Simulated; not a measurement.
All-electron atom: Pb3+ in [Xe] 4f14 5d10 6s1.

Calculated with a radial shooting solver on a logarithmic mesh with Libxc functionals: scalar-relativistic Kohn-Sham, r2SCAN, spin-unpolarised, spherical densities, finite nucleus; meta-GGA in the generalised Kohn-Sham scheme; Fermi nuclear charge, rms radius 5.5012 fm.

Energy parts (hartree):
total: -20876.5829
kinetic: 23580.8842
electron-nucleus: -52027.2267
Hartree: 7955.9661
exchange-correlation: -386.2065

Orbitals (lengths in bohr, moments of r in powers of bohr; <r^-3> diverges for s and p1/2; r(max) is where P^2 peaks):
\begin{tabular}{lrrrrrr}
orbital & occ. & eigenvalue (hartree) & <r> & <1/r> & r(max) & <r^-3> \\ \hline
1s & 2 & -3241.706 & 0.01606 & 101.3 & 0.009845 & - \\
2s & 2 & -581.8125 & 0.06760 & 23.81 & 0.05714 & - \\
2p & 6 & -499.2559 & 0.06144 & 20.91 & 0.04761 & 29570 \\
3s & 2 & -140.9070 & 0.1744 & 8.834 & 0.1610 & - \\
3p & 6 & -117.1324 & 0.1764 & 7.988 & 0.1612 & 6876 \\
3d & 10 & -92.79436 & 0.1600 & 7.487 & 0.1315 & 832.2 \\
4s & 2 & -32.97842 & 0.3842 & 3.796 & 0.3623 & - \\
4p & 6 & -25.15360 & 0.4096 & 3.416 & 0.3821 & 1686 \\
4d & 10 & -16.03835 & 0.4308 & 3.069 & 0.3883 & 180.9 \\
5s & 2 & -6.45064 & 0.8566 & 1.589 & 0.7902 & - \\
4f & 14 & -5.99404 & 0.4539 & 2.674 & 0.3508 & 36.64 \\
5p & 6 & -4.28770 & 0.9778 & 1.362 & 0.8822 & 309.4 \\
5d & 10 & -1.83905 & 1.272 & 1.027 & 1.067 & 21.89 \\
6s & 1 & -1.36931 & 2.083 & 0.6166 & 1.877 & - \\
\end{tabular}

The highest occupied level is 6s at -37.261 eV. Summed over all electrons, <r^2> = 39.31 bohr^2, which gives a Langevin (diamagnetic) susceptibility term of -31.1 x 10^-6 cm^3/mol.

Time and hardware: the run behind this took 0.18 s of wall time on one thread (processor not recorded).
